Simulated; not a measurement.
System: hydrogen fluoride with 1 CH3OH, CH5FO, charge 0, multiplicity 1. SMILES: CO.F

Atoms: F1, H2, C3, O4, H5, H6, H7, H8. Bonds: F1-H2, C3-O4, C3-H5, C3-H6, C3-H7, O4-H8.

Optimised bond lengths (Å) and angles (degrees) at several levels: PBE/def2-TZVP with the program; wB97X-V/def2-TZVP with the program; MP2/def2-TZVP with the program.

```tsv
coordinate	PBE/def2-TZVP	wB97X-V/def2-TZVP	MP2/def2-TZVP
F1-H2	0.963	0.946	0.944
C3-O4	1.441	1.430	1.432
C3-H5	1.101	1.095	1.091
C3-H6	1.096	1.090	1.086
O4-H8	0.972	0.962	0.965
O4-C3-H5	111.7	111.4	111.4
O4-C3-H6	106.3	106.6	106.4
```
